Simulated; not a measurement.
Species: Am XLVII. Configuration: [Kr] 4d10 4f3. Method: scalar-relativistic Kohn-Sham, LB94 model potential, spin-polarised, spherical densities, finite nucleus; open shells are filled with parallel spins first (spin-orbit coupling, left out, can overturn this in heavy ions); Fermi nuclear charge, rms radius 5.9048 fm; computed with a radial shooting solver on a logarithmic mesh with Libxc functionals.

Unscreened Slater integrals over Kohn-Sham orbitals (hartree). They are taken over the spin-up orbitals. Empty in this configuration: 5s.

integral,value
"F0(4f,4f)",3.1451
"F2(4f,4f)",1.6853
"F4(4f,4f)",1.1049
"F6(4f,4f)",0.81008
"F0(4f,4d)",2.9804
"F2(4f,4d)",1.4818
"F4(4f,4d)",0.96098
"G1(4f,4d)",1.4979
"G3(4f,4d)",1.0404
"G5(4f,4d)",0.76650
"F0(4f,4p)",2.9876
"F2(4f,4p)",1.5051
"G2(4f,4p)",1.1813
"G4(4f,4p)",0.87040
"F0(4f,4s)",3.0925
"G3(4f,4s)",1.0967
"F0(4f,5s)",2.0870
"G3(4f,5s)",0.22241
"F0(4d,4d)",2.8907
"F2(4d,4d)",1.4718
"F4(4d,4d)",1.0012
"F0(4d,4p)",2.8938
"F2(4d,4p)",1.4814
"G1(4d,4p)",1.8474
"G3(4d,4p)",1.1813
"F0(4d,4s)",2.9796
"G2(4d,4s)",1.4842
"F0(4d,5s)",2.0552
"G2(4d,5s)",0.24873
"F0(4p,4p)",2.9050
"F2(4p,4p)",1.5114
"F0(4p,4s)",2.9895
"G1(4p,4s)",1.9969
"F0(4p,5s)",2.0578
"G1(4p,5s)",0.21734
"F0(4s,4s)",3.0860
"F0(4s,5s)",2.0852
"G0(4s,5s)",0.15736
"F0(5s,5s)",1.7405

Derived for the open shells (J is the average intra-shell exchange parameter used in DFT+U). 4f: F4/F2 = 0.656, F6/F2 = 0.481, J = (286 F2 + 195 F4 + 250 F6)/6435 = 0.1399 hartree.

The calculation behind this took 0.27 s on one thread (processor not recorded).
